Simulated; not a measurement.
`CSC[SiH3]`, 12 atoms. The species carries charge 0 and has multiplicity 1. All runs use 4 threads of an Arm Neoverse V2 on a shared host. Correlated methods freeze the cores.

(1) How many basis functions does each run have, and how long does it take? RHF-CCSD(T)/def2-SVP energy; RKS B97M-V/def2-TZVPP energy; direct RPA on PBE orbitals/def2-TZVPP energy; RKS PBE-QIDH (frozen core)/def2-TZVPP energy; RKS PBE0-D4/def2-TZVP relaxation (5 steps); RHF-MP2/def2-QZVPP energy; RKS ωB97M-V/def2-SVP energy; RKS PBE0-D4/def2-TZVP frequencies; RKS PBE0-D4/def2-SVP energy; RKS ωB97M-V/def2-TZVPP energy and forces; RKS ωB97M-V/def2-QZVPP energy; RHF-CCSD(T)/def2-TZVPP energy. (An estimate is asked.)

Answers

(1) The program gave: Other jobs shared the machine, so times are rough.

```tsv
level	job	functions	wall time	peak host memory (GiB)
RKS PBE0-D4/def2-SVP	energy	104	0.9 s	0.22
RHF-CCSD(T)/def2-SVP	energy	104	3.4 s	0.43
RKS ωB97M-V/def2-SVP	energy	104	3.8 s	0.32
direct RPA on PBE orbitals/def2-TZVPP	energy	258	4.9 s	0.59
RKS PBE-QIDH (frozen core)/def2-TZVPP	energy	258	5.5 s	0.64
RKS B97M-V/def2-TZVPP	energy	258	9 s	0.43
RKS ωB97M-V/def2-TZVPP	energy and forces	258	12 s	0.92
RKS PBE0-D4/def2-TZVP	relaxation (5 steps)	184	16 s	0.45
RKS ωB97M-V/def2-QZVPP	energy	494	20 s	2.1
RHF-MP2/def2-QZVPP	energy	494	23 s	3
RHF-CCSD(T)/def2-TZVPP	energy	258	120 s	5.6
RKS PBE0-D4/def2-TZVP	frequencies	184	2.2 min	0.46
```
